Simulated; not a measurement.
A set of 12 reactions (ligand exchange), with CCSD(T)/CBS values in kJ/mol:

| reaction | ΔE |
| --- | --- |
| `[SiH3]O[SiH](S)Cl` + CH₃SH → `CS[SiH3]` + `O[SiH](S)Cl` | 47.0 |
| `BC(F)[SiH2][SiH3]` + H–F → `BF` + `FC[SiH2][SiH3]` | -122.6 |
| `CBBF` + CH₃OH → `CBBOC` + H–F | -6.6 |
| `[F][Zn][CH2]BCl` + NH₃ → `NBCl` + `[CH3][Zn][F]` | -95.2 |
| `FC/C=C/[SiH3]` + `[OH][GaH][SH]` → `[SiH3][O][GaH][SH]` + `C=CCF` | -100.8 |
| `C[Si](C)(C)N` + HCl → `C[Si](C)(C)Cl` + NH₃ | -64.2 |
| `C[SiH](C)[AlH][Cl]` + `CC(C)N` → `CC(C)[NH][AlH][Cl]` + `C[SiH2]C` | -101.6 |
| `[CH3][Ge]([CH3])([CH3])[Cl]` + `CC(C)N` → `CC(C)[NH][Ge]([CH3])([CH3])[Cl]` + CH₄ | -36.4 |
| `CCOB(F)F` + `N=C=O` → `O=C=NB(F)F` + `CCO` | 39.9 |
| `C[O][Ga]([SH])[O]C` + `O[SiH3]` → `C[O][Ga]([SH])[O][SiH3]` + CH₃OH | -19.2 |
| `BBCl` + `CNBN` → `BNBNC` + `BCl` | -133.3 |
| `C[SiH](C)[AlH][Cl]` + NH₃ → `C[SiH](N)[AlH][Cl]` + CH₄ | -48.5 |

Calculated with an electronic-structure code (gas phase, PBE0-D4/def2-TZVP geometries, no zero-point term in ΔE). CBS: MP2 limit from def2 TZ/QZ plus the TZ coupled-cluster correction, frozen cores. This one scheme is used for every species. Functionals use def2-TZVPP. B3LYP here is the variant with VWN-RPA as its local correlation; programs differ in this. For Ga, Ge outer-core shells are correlated without core-valence functions, which leaves a few kJ/mol of doubt a bond. Scalar relativity is left out up to krypton. Each species was taken in one conformer, which may not be the lowest.

Task: Give the mean, mean absolute and largest difference (level minus CCSD(T)/CBS, kJ/mol) for: PBE-D4, PBE0-D4, B3LYP-D4, ωB97X-V, PBE, B3LYP, HF/def2-TZVPP, MP2/def2-TZVPP, SCS-MP2/def2-TZVPP, CCSD/def2-TZVPP, CCSD(T)/def2-TZVPP, MP2/def2-QZVPP, HF/CBS(def2), CCSD/CBS(def2). (Best estimate.)

Result: the program gave:
```
             level  mean  mean absolute  largest
            PBE-D4   2.9            7.8     17.3
           PBE0-D4   2.1            5.6     14.1
          B3LYP-D4  -1.5            3.3     -7.7
           ωB97X-V   0.2            2.9      7.8
               PBE   3.6            9.4    -18.4
             B3LYP  -0.5            6.1    -16.5
     HF/def2-TZVPP  -3.5           13.3    -41.9
    MP2/def2-TZVPP  -2.2            2.6     -9.7
SCS-MP2/def2-TZVPP  -2.4            4.4    -12.9
   CCSD/def2-TZVPP  -0.2            3.2    -10.2
CCSD(T)/def2-TZVPP  -0.2            1.6     -5.2
    MP2/def2-QZVPP  -2.2            2.4     -9.3
      HF/CBS(def2)  -3.6           13.8    -42.4
    CCSD/CBS(def2)   0.0            2.2     -5.0
```

The largest T1 diagnostic in the set is 0.018, for `N=C=O` (customary mark 0.02).

CCSD(T)/CBS is a level of theory with its own doubt, and the functionals carry their triple-zeta basis error, so these figures describe this set and don't rank the functionals.

Wall-clock times of runs on species here (2 to 22 atoms): PBE-D4/def2-TZVPP single point (41 runs), 0.2 to 23 s each on 2 to 8 threads, plus one NVIDIA H100 GPU for 5 of the runs; wB97X-V/def2-TZVPP single point (41 runs), 0.4 to 13 s each on 2 to 8 threads, plus one NVIDIA H100 GPU for 5 of the runs; MP2/def2-QZVPP single point (28 runs), 4.3 to 41 s each on 2 to 8 threads, plus one NVIDIA H100 GPU for 5 of the runs; PBE0-D4/def2-TZVP vibrational analysis (31 runs), 1.2 s to 4.7 min each on 2 to 8 threads, plus one NVIDIA H100 GPU for 2 of the runs. They ran on various AMD EPYC, Arm Neoverse and Intel Xeon processors (where recorded). Some hosts and some GPUs were shared, and the program was a development build.
